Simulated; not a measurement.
Computed with an electronic-structure code on PBE0-D4/def2-TZVP structures; ΔE is electronic, products minus reactants. CCSD(T)/CBS adds triple-zeta CCSD(T) − MP2 to the extrapolated MP2 energy (def2 sets, frozen cores). This one scheme is used for every species. DFT in def2-TZVPP. One conformer a species, not always the lowest.

`FCOC(F)(F)F` + `CC` → `CCC(F)(F)F` + `OCF`  (formal exchange of groups at a C–O bond)

```json
{"level": "r2SCAN", "ΔE (eV)": "-0.21"}
{"level": "MP2/def2-QZVPP", "ΔE (eV)": "-0.32"}
```

Problem. What does CCSD(T)/CBS give? (An estimate is asked.)

Solution. The calculation gave: -0.31 eV. The listed levels differ from it by 0.10, -0.01 eV.

Problem. What do rigid-rotor, harmonic-oscillator terms from PBE0-D4/def2-TZVP frequencies (298.15 K, 1 bar) make of the CCSD(T)/CBS value? (Estimate.)

Solution. Computed: ΔZPE = +0.03 eV, ΔH = -0.29 eV, ΔS = 13 J/(mol·K), ΔG = -0.33 eV. Modes under 50 cm⁻¹ make the entropy rough.

Largest T1 diagnostic among the species: 0.012.

In def2-TZVPP, CCSD(T) changes the Hartree–Fock value by −0.11 eV (the triples alone add −0.00 eV) and MP2 changes it by −0.14 eV. Leaving LDA and LC-ωPBE aside and taking each functional with its dispersion term where it has one, the values, not all of them listed here, spread over 0.08 eV, from BLYP-D4 to B97M-V. LDA lies +0.03 eV from PBE without D4.

CCSD(T)/CBS has its own doubt, a few kJ/mol and more with outer-core shells, so smaller differences from it don't rank the levels.

Wall-clock times of runs on species here (6 to 11 atoms): BLYP-D4/def2-TZVPP single point (4 runs), 0.6 to 3.2 s each on 2 to 4 threads; CCSD(T)/def2-QZVPP single point, 4.8 min on 2 threads. They ran on AMD EPYC 7R13 or Arm Neoverse V1 (where recorded). Some hosts were shared, so the times are rough. The program was a development build.
